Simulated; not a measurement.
A set of 12 reactions (ligand exchange), with CCSD(T)/CBS values in kJ/mol:

```
                                                                                           reaction      ΔE
                                                `O[SiH2]CBS` + `O[SiH3]` → `[SiH3]OBS` + `C[SiH2]O`  -100.5
                                        `O[SiH](O)N[SiH](O)Cl` + H₂S → `O[SiH](S)Cl` + `N[SiH](O)O`    23.6
                                              `B[SiH2]O[SiH2]F` + `C=N` → `B[SiH2]N=C` + `O[SiH2]F`    68.9
                                              `O[SiH2]CBS` + `O[SiH2]F` → `O[SiH2]O[SiH2]F` + `CBS`  -114.6
                                   `F[SiH](Cl)[NH][GeH3]` + `BCS` → `BCS[SiH](F)Cl` + `[NH2][GeH3]`    -3.6
                                        `N[SiH2][SiH2]F` + `C=C(S)S` → `C=C(S)S[SiH2]F` + `N[SiH3]`   -78.9
                                      `O[SiH2]CBS` + `S[SiH](Cl)Cl` → `O[SiH2]S[SiH](Cl)Cl` + `CBS`   -67.3
                                                          `N=CBO` + `C=C(N)S` → `C=C(N)SBO` + `C=N`   -74.6
             `[OH][GeH]([OH])[GeH3]` + `[SiH3][SiH2]S` → `[SiH3][SiH2][S][GeH3]` + `[OH][GeH2][OH]`   -24.9
                                                      `OBB(F)[SiH3]` + `BCS` → `BCSBO` + `FB[SiH3]`  -138.0
`[CH3][Al]([F])[S][SiH3]` + `[OH][In]([OH])[OH]` → `[OH][In]([OH])[O][SiH3]` + `[CH3][Al]([F])[SH]`   -40.0
                                        `[BH2][GeH2][Cl]` + `OB[SiH3]` → `BOB[SiH3]` + `[Cl][GeH3]`  -114.7
```

Isolated molecules relaxed with PBE0-D4/def2-TZVP; ΔE leaves out vibrations. CBS: MP2 limit from def2 TZ/QZ plus the TZ coupled-cluster correction, frozen cores. This one scheme is used for every species. DFT in def2-TZVPP. B3LYP here is the variant with VWN-RPA as its local correlation; programs differ in this. def2 core potentials past Kr. For Ge, In outer-core shells are correlated without core-valence functions, which leaves a few kJ/mol of doubt a bond. Scalar relativity is left out up to krypton. Each species was taken in one conformer, which may not be the lowest. Close contacts that the SMILES don't draw, and that count in the energies: S···B 2.11 Å in `BCS[SiH](F)Cl`; S···B 2.14 Å in `BCSBO`.

Problem. Give the mean, mean absolute and largest difference (level minus CCSD(T)/CBS, kJ/mol) for: PBE-D4, r2SCAN-D4, B3LYP-D4, ωB97X-V, ωB97M-V, B2PLYP, PBE0, B3LYP, HF/def2-TZVPP, MP2/def2-TZVPP, SCS-MP2/def2-TZVPP, CCSD(T)/def2-TZVPP, MP2/def2-QZVPP, CCSD/CBS(def2). (Best estimate.)

Solution. Computed: 
```json
{"level": "PBE-D4", "mean": "0.5", "mean absolute": "10.7", "largest": "-26.1"}
{"level": "r2SCAN-D4", "mean": "-1.6", "mean absolute": "4.1", "largest": "-12.2"}
{"level": "B3LYP-D4", "mean": "0.8", "mean absolute": "3.3", "largest": "8.2"}
{"level": "ωB97X-V", "mean": "1.9", "mean absolute": "2.6", "largest": "9.0"}
{"level": "ωB97M-V", "mean": "0.1", "mean absolute": "1.7", "largest": "-3.9"}
{"level": "B2PLYP", "mean": "-0.2", "mean absolute": "4.0", "largest": "7.3"}
{"level": "PBE0", "mean": "1.3", "mean absolute": "6.1", "largest": "12.7"}
{"level": "B3LYP", "mean": "2.3", "mean absolute": "7.7", "largest": "14.9"}
{"level": "HF/def2-TZVPP", "mean": "3.1", "mean absolute": "18.1", "largest": "56.5"}
{"level": "MP2/def2-TZVPP", "mean": "-3.9", "mean absolute": "4.7", "largest": "-15.8"}
{"level": "SCS-MP2/def2-TZVPP", "mean": "-1.6", "mean absolute": "3.5", "largest": "-7.1"}
{"level": "CCSD(T)/def2-TZVPP", "mean": "0.6", "mean absolute": "1.6", "largest": "4.2"}
{"level": "MP2/def2-QZVPP", "mean": "-4.3", "mean absolute": "5.0", "largest": "-15.2"}
{"level": "CCSD/CBS(def2)", "mean": "1.8", "mean absolute": "3.6", "largest": "11.1"}
```

The largest T1 diagnostic in the set is 0.017, for `[OH][In]([OH])[OH]` (customary mark 0.02).

CCSD(T)/CBS is a level of theory with its own doubt, and the functionals carry their triple-zeta basis error, so these figures describe this set and don't rank the functionals.

Wall-clock times of runs on species here (3 to 13 atoms): PBE-D4/def2-TZVPP single point (42 runs), 0.2 to 4.5 s each on 2 to 4 threads, plus one NVIDIA H100 GPU for 2 of the runs; B3LYP-D4/def2-TZVPP single point (42 runs), 0.25 to 10 s each on 2 to 4 threads, plus one NVIDIA H100 GPU for 2 of the runs; wB97X-V/def2-TZVPP single point (42 runs), 0.45 to 15 s each on 2 to 4 threads, plus one NVIDIA H100 GPU for 2 of the runs; CCSD(T)/def2-QZVPP single point (6 runs), 8 to 49 s each on 2 to 4 threads, plus one NVIDIA H100 GPU for 3 of the runs; PBE0-D4/def2-TZVP relaxation (42 runs), 0.6 s to 1.7 min each on 2 to 4 threads, plus one NVIDIA H100 GPU for 3 of the runs; PBE0-D4/def2-TZVP vibrational analysis (30 runs), 2.9 s to 4.6 min each on 2 to 4 threads. They ran on various AMD EPYC and Arm Neoverse processors (where recorded). Some hosts and some GPUs were shared, and the program was a development build.
